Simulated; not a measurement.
Results of a calculation; reference values are marked as such.
Np LXXIX, 15 electrons, occupied as [Ne] 3s2 3p3. Level of theory: Dirac Kohn-Sham, exchange-only PBE, spin-unpolarised, spherical densities, finite nucleus; open shells fill j = l - 1/2 first; Fermi nuclear charge, rms radius 5.7436 fm (a radial shooting solver on a logarithmic mesh with Libxc functionals).

Normalised radial functions P(r) = r R(r) (large component), r in bohr:

r           2s1/2   2p1/2
0.001759   1.6628  0.3496
0.002165   1.8469  0.4284
0.002688   2.0326  0.5317
0.003336   2.1986  0.6630
0.00414    2.3244  0.8299
0.005138   2.3824  1.0408
0.006326   2.3420  1.2942
0.007851   2.1610  1.6173
0.009744   1.7973  2.0065
0.01209    1.2156  2.4588
0.01501    0.4012  2.9584
0.01863   -0.6225  3.4694
0.02293   -1.7315  3.9159
0.02846   -2.8683  4.2499
0.03533   -3.7889  4.3559
0.04384   -4.2783  4.1519
0.05441   -4.1917  3.6122
0.06753   -3.5416  2.8036
0.08315   -2.5734  1.9211
0.1032    -1.5264  1.0920
0.1281    -0.7175  0.4993
0.159     -0.2541  0.1742
0.1973    -0.0636  0.0434
0.2448    -0.0104  0.0071
0.3015    -0.0011  0.0008
0.3741    -0.0001  0.0000
0.4643    0.0000  0.0000

2s1/2: eigenvalue -29332 eV, 1 radial node at r = 0.0164 bohr, <r> = 0.0551 bohr, 90 % of the charge inside 0.0871 bohr. 2p1/2: eigenvalue -28658 eV, 0 radial nodes, <r> = 0.0445 bohr, 90 % of the charge inside 0.0753 bohr.

Time and hardware: the run behind this took 0.04 s on one thread (processor not recorded).
